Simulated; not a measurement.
Input (B97M-V/def2-TZVPD):

Input:
```yaml
crystal:
  periodic: [false, false, false]
  atoms:
    - {symbol: N, position_ang: [-0.00000000, -0.00000000, -1.25788699]}
    - {symbol: C, position_ang: [-0.00000000, -0.00000000, -0.07148921]}
    - {symbol: O, position_ang: [0.00000000, 0.00000000, 1.15426802]}
basis:
  gaussian:
    orbitals: def2-TZVPD
hamiltonian:
  xc: {name: B97M-V}
total_charge: -1
output: {forces: true}
```

End of the output:

```
WARN dft: RAYON_NUM_THREADS=1 ignored (pool sized by the plan → 1); use --threads N
Functional definition: B97M-V
integrals: 0.03 GiB planned
537 factors; their error is unknown
mean field: 0.30 GiB planned
mean field evaluation 1: about -4573.0024 eV, gradient 3.9e1 eV
mean field evaluation 2: about -4551.8755 eV, gradient 1.0e2 eV
mean field evaluation 4: about -4576.0119 eV, gradient 6.6e0 eV
mean field evaluation 8: about -4576.0819 eV, gradient 1.9e-1 eV
mean field evaluation 16: about -4576.0819 eV, gradient 5.1e-6 eV
mean field -4576.08190555 eV, -168.1679082494 hartree, gradient 5.1e-6 eV, S^2 0.000000; 0 other end points of the search recorded, 0 dependent functions left out
the calculation of the forces begins
reference -4576.08196078 eV, -168.1679102790 hartree; 11, 11 occupied and 103, 103 virtual orbitals, 537 factors
Total energy: -4576.08196078 eV, -168.1679102790 hartree
Atom 0 at    -0.000000    -0.000000    -1.257887 Å, force    -0.000000     0.000000     0.048556 eV/Å
Atom 1 at    -0.000000    -0.000000    -0.071489 Å, force     0.000000     0.000000     0.312004 eV/Å
Atom 2 at     0.000000     0.000000     1.154268 Å, force     0.000000     0.000000    -0.360560 eV/Å
Dipole moment:     0.000000    -0.000000     0.342436 e Å
```
